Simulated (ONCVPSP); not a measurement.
# Logarithmic derivatives: Pd (Z = 46), ONCV

Pd (Z = 46), optimised norm-conserving Vanderbilt (ONCV), made with ONCVPSP 4.0.1 (PBE, scalar-relativistic). Core [Ar] 3d10, reference 4s2 4p6 4d10. Waves: 4s: rc 1.10 bohr, ncon 4, nbas 9, qcut 5 1/bohr, 2 projectors, debl 1 Ha; 4p: rc 1.35 bohr, ncon 4, nbas 8, qcut 9.1 1/bohr, 2 projectors, debl 0.4 Ha; 4d: rc 1.30 bohr, ncon 4, nbas 7, qcut 8 1/bohr, 1 projector. Local part: polynomial inside 1.10 bohr (lpopt 5, dvloc0 -1 Ha). Core correction: Teter function, fcfact 5.5, rcfact 1.2.

In the s channel the program set the typed energies aside and used -3.136, 0.250 Ha. In the p channel the program set the typed energies aside and used -1.882, 0.250 Ha.

The phase is arctan(r·R′/R) of the radial function R(r), unwrapped; energies in Ha, scanned from -5 to 5 Ha. A pole is an energy at which the radial function vanishes at the test radius. The pseudo phase is shifted by a multiple of π to meet the all-electron one at the reference energy, and phase errors are pseudo minus all-electron; the curves can meet again beyond the range given. Levels narrower than the energy grid can be missing from the lists of poles.

For each channel, where are the poles, and over which energies does the pseudopotential scatter like the atom?

```csv
channel,radius (bohr),reference energy (Ha),"poles, all-electron","poles, pseudo",unbroken range about the reference energy with phases within 0.05 rad,phase error 1 Ha above the reference energy (rad)
s,1.12,-3.14,0.47,0.47,the whole range,-0.000
p,1.37,-1.88,-0.35,-0.35,the whole range,-0.000
d,1.32,-0.15,2.57,2.52,the whole range,-0.001
```

Phases in the p channel:

```
E (Ha)  all-electron  pseudo
 -4.96         1.086   1.086
 -4.48         0.990   0.989
 -4.00         0.827   0.827
 -3.52         0.517   0.516
 -3.04        -0.078  -0.078
 -2.56        -0.750  -0.750
 -2.08        -1.137  -1.137
 -1.60        -1.337  -1.337
 -1.12        -1.454  -1.454
 -0.64        -1.534  -1.534
 -0.16        -1.594  -1.594
  0.32        -1.644  -1.644
  0.80        -1.690  -1.690
  1.28        -1.735  -1.735
  1.76        -1.783  -1.783
  2.24        -1.839  -1.839
  2.72        -1.908  -1.908
  3.20        -2.000  -2.002
  3.68        -2.135  -2.138
  4.16        -2.350  -2.358
  4.64        -2.710  -2.729
```

The ONCVPSP run behind this took 3.1 s on one thread (processor not recorded).
